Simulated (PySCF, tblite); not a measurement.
Structures optimised with GFN2-xTB, isolated species. One conformer each, none proved a minimum here. Atom numbers follow the mapped SMILES.

Question: Rank these C–O bonds from shortest to longest.
A. C2–O5 in `[CH3:1][C:2]([CH3:3])([CH3:4])[O:5][C:6](=[O:7])[SiH2:8][F:9]` with C2–O5–C6–O7 -2°, O5–C6–Si8–F9 -61°
B. O1–C2 in `[O:1]=[CH:2][c:3]1[cH:4][cH:5][cH:6][cH:7][cH:8]1` with O1–C2–C3–C4 180°
C. C8–O9 in `[CH3:1][O:2][C@@H:3]1[CH2:4][O:5][C:6](=[O:7])[C:8](=[O:9])[O:10]1` with C1–O2–C3–C4 -175°, O2–C3–C4–O5 -58°, C3–C4–O5–C6 -34°, C4–O5–C6–O7 172°, O5–C6–C8–O9 -149°
D. C1–O2 in `[CH3:1][O:2][Si@@H:3]([PH2:4])[CH2:5][Cl:6]` with C1–O2–Si3–P4 -173°, O2–Si3–P4–H -78° and -171°, O2–Si3–C5–Cl6 68°
E. C7–O8 in `[CH3:1][C:2]#[C:3][c:4]1[cH:5][cH:6][cH:7][o:8]1`

Answer: C (1.193 Å), B (1.205 Å), E (1.341 Å), D (1.403 Å), A (1.456 Å).

- 1.193 Å: drawn double, ester carbonyl carbon to ester carbonyl oxygen
- 1.205 Å: drawn double, aldehyde oxygen to aldehyde carbon
- 1.341 Å: aromatic, aromatic CH next to a ring oxygen to furan-type oxygen, in a 5-membered ring
- 1.403 Å: drawn single, methoxy carbon to silyl ether oxygen
- 1.456 Å: drawn single, sp3 carbon bound to oxygen to oxygen singly bound to a carbonyl carbon

Question: Order the C–C distances, shortest first.
A. C4–C5 in `[CH3:1][C:2]#[C:3][c:4]1[cH:5][cH:6][cH:7][o:8]1`
B. C3–C4 in `[CH:1]#[C:2][C@@H:3]1[C:4]([CH3:5])=[C:6]1[CH:7]=[O:8]` with C4–C6–C7–O8 -174°
C. C7–C8 in `[CH3:1][NH:2][N:3]1[CH2:4][CH2:5][CH2:6][CH2:7][CH2:8]1` with C1–N2–N3–C4 -150°, N2–N3–C4–C5 170°, N3–C4–C5–C6 59°, C4–C5–C6–C7 -56°, C5–C6–C7–C8 55°
D. C6–C7 in `[O:1]=[CH:2][c:3]1[cH:4][cH:5][cH:6][cH:7][cH:8]1` with O1–C2–C3–C4 180°
E. C2–C3 in `[CH2:1]=[CH:2][CH2:3][N:4]([CH3:5])[NH:6][CH2:7][CH3:8]` with C1–C2–C3–N4 128°, C2–C3–N4–C5 165°, C3–N4–N6–C7 92°, N4–N6–C7–C8 175°

Answer: A (1.373 Å), D (1.387 Å), E (1.496 Å), B (1.507 Å), C (1.525 Å).

- 1.373 Å: aromatic, substituted aromatic carbon to aromatic CH carbon, in a 5-membered ring
- 1.387 Å: aromatic, both ends aromatic CH carbon, in a 6-membered ring
- 1.496 Å: drawn single, alkene CH carbon to sp3 carbon bound to nitrogen
- 1.507 Å: drawn single, allylic carbon to fully substituted alkene carbon, in a 3-membered ring
- 1.525 Å: drawn single, ring CH2 carbon to sp3 carbon bound to nitrogen, in a 6-membered ring

Question: Order these C–C–C angles, narrowest first.
A. C3–C4–C5 in `[CH:1]#[C:2][C@@H:3]1[C:4]([CH3:5])=[C:6]1[CH:7]=[O:8]` with C4–C6–C7–O8 -174°
B. C1–C2–C3 in `[CH2:1]=[CH:2][CH2:3][N:4]([CH3:5])[NH:6][CH2:7][CH3:8]` with C1–C2–C3–N4 128°, C2–C3–N4–C5 165°, C3–N4–N6–C7 92°, N4–N6–C7–C8 175°
C. C4–C5–C6 in `[O:1]=[CH:2][c:3]1[cH:4][cH:5][cH:6][cH:7][cH:8]1` with O1–C2–C3–C4 180°
D. C2–C3–C4 in `[CH3:1][C:2]#[C:3][c:4]1[cH:5][cH:6][cH:7][o:8]1`
E. C2–C3–C4 in `[CH:1]#[C:2][C:3]1=[CH:4][CH2:5][CH2:6][C:7]1=[O:8]`
F. C4–C5–C6 in `[CH3:1][NH:2][N:3]1[CH2:4][CH2:5][CH2:6][CH2:7][CH2:8]1` with C1–N2–N3–C4 -150°, N2–N3–C4–C5 170°, N3–C4–C5–C6 59°, C4–C5–C6–C7 -56°, C5–C6–C7–C8 55°

Answer: F (109.9°), C (120.0°), B (124.3°), E (127.6°), A (142.3°), D (179.7°).

The numbers are calculated, not measured.
